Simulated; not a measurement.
`B[SiH](C)Cl` + `N[AsH2]` → `B[AsH]N` + `C[SiH2]Cl` at 400 K and 1 bar (cleavage of the B–Si bond).

Gas-phase electronic energies from the program, PBE0-D4/def2-TZVP geometries. CBS: MP2 limit from def2 TZ/QZ plus the TZ coupled-cluster correction, frozen cores. For As outer-core shells are correlated without core-valence functions, which leaves a few kJ/mol of doubt a bond. Scalar relativity is left out up to krypton. One conformer a species, not always the lowest.

```csv
species,CCSD(T)/CBS energy (Eh),H − E (kJ/mol),S (J/(mol·K))
`B[SiH](C)Cl`,-815.33808,209.0,376.1
`N[AsH2]`,-2292.09958,128.5,285.0
`B[AsH]N`,-2317.47891,169.3,330.7
`C[SiH2]Cl`,-789.97638,169.2,322.9
```

H − E and S are ideal-gas, rigid-rotor, harmonic terms from PBE0-D4/def2-TZVP, for one conformer and one mirror image of each species. 1 Eh = 2625.50 kJ/mol, R = 8.31446 J/(mol·K).

**Question.** By hand: ΔE, ΔH, ΔS and ΔG.

**Answer.** ΔE = (-2317.47891) + (-789.97638) − (-815.33808) − (-2292.09958) = -0.01763 Eh = -46.3 kJ/mol. Δ(H − E) = 169.3 + 169.2 − 209.0 − 128.5 = 1.0, so ΔH = -45.3 kJ/mol. ΔS = 330.7 + 322.9 − 376.1 − 285.0 = -7.5 J/(mol·K). ΔG = -45.3 − 400 × (-7.5)/1000 = -42.3 kJ/mol.

**Question.** By hand: the equilibrium constant, and the temperature at which ΔG would vanish if ΔH and ΔS stayed fixed.

**Answer.** log₁₀ K = −ΔG/(RT ln 10) = 5.5. ΔG = 0 at ΔH/ΔS = 6040 K, far beyond where these terms or the molecules hold.

The number of gas molecules stays the same, so ΔS is small and ΔH decides. A doubt of 5 kJ/mol in ΔE shifts log₁₀ K by 0.7 here. Other conformers and mirror images would add mixing entropy, several J/(mol·K) or more a flexible species. These are equilibria of isolated gas molecules and say nothing of rates. Largest T1 diagnostic: 0.014 (customary marks: 0.02 for closed shells, 0.045 for open ones).

Wall times of runs on species here (6 to 10 atoms): PBE0-D4/def2-TZVP relaxation (4 runs), 14 to 86 s each; PBE0-D4/def2-TZVP vibrational analysis (4 runs), 45 s to 2.7 min each. They ran on 2 threads of Arm Neoverse V2 or Intel Xeon Platinum 8375C (where recorded). Some hosts were shared with other jobs. The program was a development build.
